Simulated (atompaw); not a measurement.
Scattering properties, PAW (atompaw) potential for Ra

radium (Ra), PAW, made with atompaw 4.2.0.5 (PBE, scalar-relativistic). Core [Rn], reference 6d0 7s1.5 7p0 (charge +0.5). Waves: 7s (bound): rc 3.00 bohr; 7s channel at -0.05 Ry: rc 3.00 bohr; 7p (bound, empty): rc 3.00 bohr; 7p channel at 1.45 Ry: rc 3.00 bohr; 6d (bound, empty): rc 3.00 bohr; 6d channel at 0.3 Ry: rc 3.00 bohr. Local part: troulliermartins scheme with l = 3 at 0 Ry, radius 2.25 bohr. Core correction: smooth core density matched at 1.95 bohr. Augmentation charge: besselshape compensation charge, radius 2.80 bohr; PAW radius 3.00 bohr; waves and projectors: custom polynom vanderbiltortho.

The phase is arctan(r·u′/u) with u = r·R(r), unwrapped; energies in Ry, scanned from -2 to 5 Ry. A pole is an energy at which the radial function vanishes at the test radius. The pseudo phase is shifted by a multiple of π to meet the all-electron one at the reference energy, and phase errors are pseudo minus all-electron; the curves can meet again beyond the range given. Levels narrower than the energy grid can be missing from the lists of poles.

Question: For each channel, where are the poles, and over which energies does the pseudopotential scatter like the atom?

Answer:

```json
{"channel": "s", "radius (bohr)": "3.02", "reference energy (Ry)": "-0.40", "poles, all-electron": "3.20", "poles, pseudo": "3.12", "unbroken range about the reference energy with phases within 0.05 rad": "below 4.9", "phase error 1 Ry above the reference energy (rad)": "-0.001"}
{"channel": "p", "radius (bohr)": "3.02", "reference energy (Ry)": "-0.20", "poles, all-electron": "-0.96, 4.99", "poles, pseudo": "-0.97", "unbroken range about the reference energy with phases within 0.05 rad": "-1.5 to 2.3", "phase error 1 Ry above the reference energy (rad)": "-0.000"}
{"channel": "d", "radius (bohr)": "3.02", "reference energy (Ry)": "-0.27", "poles, all-electron": "1.23", "poles, pseudo": "1.23, 3.95", "unbroken range about the reference energy with phases within 0.05 rad": "below 2.9", "phase error 1 Ry above the reference energy (rad)": "-0.000"}
```

Note: ghost states, extra bound levels that the all-electron valence spectrum of the same l lacks: s at -41.0 eV, s at -38.3 eV, p at -19.4 eV. A true bound ghost makes a file unfit for plane-wave use.

Phases in the d channel:

```
E (Ry)  all-electron  pseudo
 -2.00         1.289   1.289
 -1.76         1.261   1.261
 -1.52         1.224   1.224
 -1.28         1.172   1.172
 -1.04         1.092   1.092
 -0.80         0.957   0.957
 -0.56         0.688   0.688
 -0.32         0.096   0.096
 -0.08        -0.689  -0.689
  0.16        -1.120  -1.120
  0.40        -1.320  -1.320
  0.64        -1.430  -1.430
  0.88        -1.500  -1.500
  1.12        -1.551  -1.551
  1.36        -1.591  -1.592
  1.60        -1.625  -1.626
  1.84        -1.657  -1.659
  2.08        -1.689  -1.692
  2.32        -1.722  -1.729
  2.56        -1.760  -1.774
  2.80        -1.807  -1.838
  3.04        -1.868  -1.948
  3.28        -1.958  -2.229
  3.52        -2.104  -3.556
  3.76        -2.379  -4.508
  4.00        -2.930  -4.751
  4.24        -3.643  -4.914
  4.48        -4.076  -5.122
  4.72        -4.289  -5.554
  4.96        -4.407  -6.485
```

Run time: the atompaw run behind this took 42 s on one thread (processor not recorded).
